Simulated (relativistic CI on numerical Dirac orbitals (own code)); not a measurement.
Hs LXXVII: q coefficients and field-shift factors

Calculated at this level of theory: Dirac-Coulomb-Breit CI, separate exchange-only KLI orbitals for each configuration, derivatives by finite differences, unscaled Slater integrals, QED left out (own radial code, finite nucleus).

Configurations in the expansion (outside the closed core [Ar] 3d10): 4s²4p², 4s²4p4d, 4s4p³, 4s²4d², 4s²4p4f, 4p⁴, 4s4p²4d, 4s²4f². Levels of other configurations are missing.

With x = (α/α₀)² − 1 an excitation energy changes as ω = ω₀ + qx; K = 2q/ω₀ is the relative enhancement. Terms are leading LS components, so labels can repeat. The field-shift factor is F = δν/δ⟨r²⟩ for the transition from the lowest level.

Lowest level 4s²4p² ³P0.

```tsv
Level	ω₀ (cm⁻¹)	q (cm⁻¹)	K	F (GHz/fm²)
4s²4p² ³P1	6147092	1.028e+07	3.34	-15200
4s²4p² ¹D2	6201906	1.026e+07	3.31	-15200
4s4p³ ³P°2	7804795	1.073e+07	2.75	-76400
4s4p³ ¹P°1	8004402	1.069e+07	2.67	-72500
4s²4p4d ³F°2	8421983	1.046e+07	2.48	-15000
4s²4p4d ³D°1	8713471	1.048e+07	2.41	-19000
4s²4p4d ³P°2	9714815	1.17e+07	2.41	-15100
4s²4p4d ³F°3	9732891	1.171e+07	2.41	-14600
4s4p²4d ³D1	10080390	1.094e+07	2.17	-76700
4s4p²4d ³D2	10140917	1.095e+07	2.16	-76600
4s4p²4d ³D3	11332727	1.218e+07	2.15	-75500
4s4p²4d ³D2	11452833	1.218e+07	2.13	-76300
4s²4p4f ³G3	12082581	1.169e+07	1.93	-14300
```

At this charge energies of transitions that change n are usually good to better than 1 %, and those within a shell (Δn = 0) to a few per cent.
